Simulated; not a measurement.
Consider the ligand exchange at the Sc–N bond: `[CH3][Sc]([NH2])[F]` + H–F → `[CH3][Sc]([F])[F]` + NH₃.

Calculated with an electronic-structure code (gas phase, PBE0-D4/def2-TZVP geometries, no zero-point term in ΔE). CCSD(T)/CBS is the MP2 limit (def2-TZVPP, def2-QZVPP) plus CCSD(T) − MP2 in def2-TZVPP, frozen cores. This one scheme is used for every species. Functionals use def2-TZVPP. For Sc outer-core shells are correlated without core-valence functions, which leaves a few kJ/mol of doubt a bond. Scalar relativity is left out up to krypton. One conformer a species, not always the lowest.

`[CH3][Sc]([NH2])[F]`:

```xyz
9

C     1.324    0.590   -0.768
Sc   -0.762    0.062   -0.336
N    -1.139   -0.862    1.367
F    -2.118    0.460   -1.532
H     1.450    1.237   -1.644
H     1.791    1.105    0.083
H     1.930   -0.308   -0.948
H    -0.441   -1.106    2.060
H    -2.034   -1.179    1.718
```

H–F:

Z-matrix (Å, degrees):
```
F
H 1 0.920
```

`[CH3][Sc]([F])[F]`:

```xyz
7

C    -0.752    0.177    0.641
Sc    0.861   -0.210   -0.768
F     1.738   -1.826   -0.648
F     1.289    1.107   -1.983
H    -1.447    0.948    0.290
H    -1.336   -0.724    0.865
H    -0.352    0.529    1.603
```

NH₃:

Z-matrix (Å, degrees):
```
N
H 1 1.013
H 1 1.013 2 107.1
H 1 1.013 2 107.1 3 -114.5
```

```csv
level,ΔE (kcal/mol)
revPBE-D4,-29.7
RPA@PBE/def2-TZVPP,-28.5
```

(1) What does CCSD(T)/CBS give? (An estimate is asked.)

Largest T1 diagnostic among the species: 0.016.

Results:

(1) Computed: -28.3 kcal/mol. The listed levels differ from it by -1.4, -0.2 kcal/mol.

In def2-TZVPP, CCSD(T) changes the Hartree–Fock value by +3.0 kcal/mol (the triples alone add +0.3 kcal/mol) and MP2 changes it by +3.3 kcal/mol. The D4 term adds +1.0 kcal/mol with B3LYP and +0.5 kcal/mol with PBE0; it sums over pairs of atoms, weighted by their polarisabilities, and B3LYP, whose exchange is more repulsive, gets the larger term.

CCSD(T)/CBS has its own doubt, a few kJ/mol and more with outer-core shells, so smaller differences from it don't rank the levels.

B3LYP here is the variant with VWN-RPA as its local correlation; programs differ in this.

Wall-clock times of runs on species here (2 to 9 atoms): revPBE-D4/def2-TZVPP single point (4 runs), 0.15 to 2 s each on 2 to 4 threads; PBE0-D4/def2-TZVPP single point (4 runs), 0.15 to 1.9 s each on 2 to 4 threads; CCSD(T)/def2-QZVPP single point (2 runs), 0.75 to 10 s each on 2 threads; PBE0-D4/def2-TZVP relaxation (4 runs), 0.76 to 13 s each on 2 to 4 threads; CCSD(T)/def2-TZVPP single point (4 runs), 0.25 to 69 s each on 2 to 4 threads; PBE0-D4/def2-TZVP vibrational analysis (4 runs), 1.2 to 61 s each on 2 to 4 threads. They ran on various AMD EPYC, Arm Neoverse and Intel Xeon processors (where recorded). Some hosts were shared with other jobs. The program was a development build.
